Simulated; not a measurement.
Excited configurations of the curium ion Cm3+: one electron is placed in a higher orbital outside [Rn] 5f6. The ground configuration is [Rn] 5f7. Method: Dirac Kohn-Sham, PBE, spin-unpolarised, spherical densities, point nucleus; open shells fill j = l - 1/2 first; computed with a radial shooting solver on a logarithmic mesh with Libxc functionals. Excitation = E - E(ground); binding = E(ion) - E, where the ion is the core of charge +4; n* = 4/sqrt(2 binding) in atomic units, and the quantum defect is n - n*.

6d3/2: excitation (eV) 7.111; binding (eV) 29.906; n* 2.698; eigenvalue (eV) -25.091
6f5/2: excitation (eV) 23.249; binding (eV) 13.769; n* 3.976; eigenvalue (eV) -11.519
7s1/2: excitation (eV) 8.287; binding (eV) 28.731; n* 2.753; eigenvalue (eV) -25.138
7p1/2: excitation (eV) 13.548; binding (eV) 23.470; n* 3.046; eigenvalue (eV) -20.384
7d3/2: excitation (eV) 22.093; binding (eV) 14.924; n* 3.819; eigenvalue (eV) -13.054
7f5/2: excitation (eV) 27.954; binding (eV) 9.063; n* 4.901; eigenvalue (eV) -7.886

The Delta-SCF ionisation energy is 37.017 eV (NIST Atomic Spectra Database: 37.7 eV, semi-empirical). Self-interaction in the functional shifts the binding energies and quantum defects, so they are the method's values and not measured ones. Spin polarisation and multiplet splitting are left out, so open shells lie too high by an amount that depends on their filling.

Beside tabulated values, note that spin-unpolarised runs miss the spin-polarisation part of the exchange energy of open shells.

Timing: 8 timed runs behind this took 0.28 to 0.32 s of wall time each (median 0.3 s), on one thread (processor not recorded).
